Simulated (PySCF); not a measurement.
HO3S, charge -1, singlet, geometry from GFN2-xTB (a state made from the parent by changing its charge).

PySCF was given this input:
```python
from pyscf import gto, scf, dft

mol = gto.Mole()
mol.atom = '''
    O    -0.30337657    1.37094129    0.14916757
    S    -0.22682072   -0.02602722   -0.35122204
    O    -0.98528832   -0.96344190    0.49967529
    O     1.51716200   -0.40113072   -0.00777511
    H     1.80115449    0.36548603    0.49101065
'''
mol.basis = '6-311g**'
mol.charge = -1
mol.verbose = 4
mol.build()

mf = dft.RKS(mol)
mf.xc = 'mn15'
mf.kernel()
mf.analyze()
```

Q: What does this run give for the nuclear repulsion energy, HOMO energy, number of basis functions, HOMO-LUMO gap, total energy?

A: 
The nuclear repulsion energy is 180.1942 Eh, the HOMO energy is -1.71 eV and the number of basis functions is 86. The HOMO-LUMO gap comes out as 8.80 eV. The total energy comes out as -624.2231 Eh.
